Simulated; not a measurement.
CH4BrFGe, SMILES `[CH3][GeH]([F])[Br]`. Charge 0, multiplicity 1.

Z-matrix (Å, degrees):
```
C
Ge 1 1.928
H 1 1.090 2 109.9
H 1 1.090 2 109.1 3 119.8
H 1 1.091 2 109.5 3 -120.4
F 2 1.736 1 107.4 3 -177.7
Br 2 2.298 1 110.2 3 -62.7
H 2 1.532 1 118.1 3 62.4
```

(1) List the harmonic frequencies (cm⁻¹, unscaled) at PBE0-D4/def2-TZVP. (An estimate is asked.)

(2) Is this a minimum?

(3) Give the ideal-gas thermochemistry at 298.15 K and 1 bar (rigid rotor, harmonic oscillator; point group C1, symmetry number 1).

(4) And at 400, 500, 600, 800 and 1000 K?

Answers

(1) Computed: 114, 142, 177, 202, 313, 624, 659, 689, 719, 822, 852, 1267, 1444, 1447, 2180, 3069, 3165, 3173.

(2) Yes, all 18 modes are real.

(3) Zero-point energy 126.0 kJ/mol; H(298) − E = 145.3 kJ/mol; entropy 347.2 J/(mol·K), of which translation 174.1, rotation 116.2, vibration 56.8; G(298) − E = 41.8 kJ/mol.

(4) 
| T (K) | H − E (kJ/mol) | S (J/mol/K) | G − E (kJ/mol) |
| --- | --- | --- | --- |
| 400 | 155.5 | 376.5 | 4.9 |
| 500 | 166.7 | 401.5 | -34.0 |
| 600 | 178.9 | 423.7 | -75.3 |
| 800 | 205.4 | 461.6 | -164.0 |
| 1000 | 234.0 | 493.6 | -259.6 |

Wall times of runs on this molecule (8 atoms): PBE0-D4/def2-TZVP relaxation, 22 s; PBE0-D4/def2-TZVP vibrational analysis, 1.7 min. They ran on 4 threads of Arm Neoverse V2. The hosts were shared with other jobs. The program was a development build.
